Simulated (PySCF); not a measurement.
# C₆ coefficients of unlike pairs at UHF

Calculated with PySCF 2.14 from the dipole response of each species, C₆(A,B) = (3/π) ∫ α_A(iu) α_B(iu) du, in atomic units, from isotropic polarisabilities. For ions this is the dispersion term alone; charge-induced terms of lower order in 1/R come first.

| species | configuration | basis | relativity | α (bohr³) | C₆ (like pair) |
| --- | --- | --- | --- | --- | --- |
| Mg | [Ne] 3s2 (1S) | dyall-acv3z (20s13p7d4f) | none | 81.58 | 766.2 |
| Ge³⁺ | [Ar] 3d10 4s1 (2S) | aug-cc-pwCVDZ-PP with ECP10MDF (6s5p4d1f) | core potential | 7.260 | 17.05 |
| O⁻ | [He] 2s2 2p5 (2P) | aug-cc-pVQZ with one added diffuse shell each of s, p, d, f, g type (7s6p5d4f3g) | none | 20.74 | 92.87 |
| At³⁺ | [Xe] 4f14 5d10 6s2 6p2 (3P) | aug-cc-pVQZ-DK3 (10s9p7d4f2g) | spin-free X2C | 11.53 | 78.00 |

(1) Estimate C₆ for At³⁺ with Ge³⁺.

No spin-orbit coupling is included, so At³⁺, close to jj coupling, stand for model states.

The other pairs:

```tsv
pair	C₆
O⁻, Ge³⁺	39.30
O⁻, Mg	247.3
At³⁺, Mg	182.4
At³⁺, O⁻	79.74
Ge³⁺, Mg	99.81
```

Results:

(1) The integral gives 35.33. The combination rule 2 C_A C_B / (C_A α_B/α_A + C_B α_A/α_B) gives 34.91 and the geometric mean 36.47.
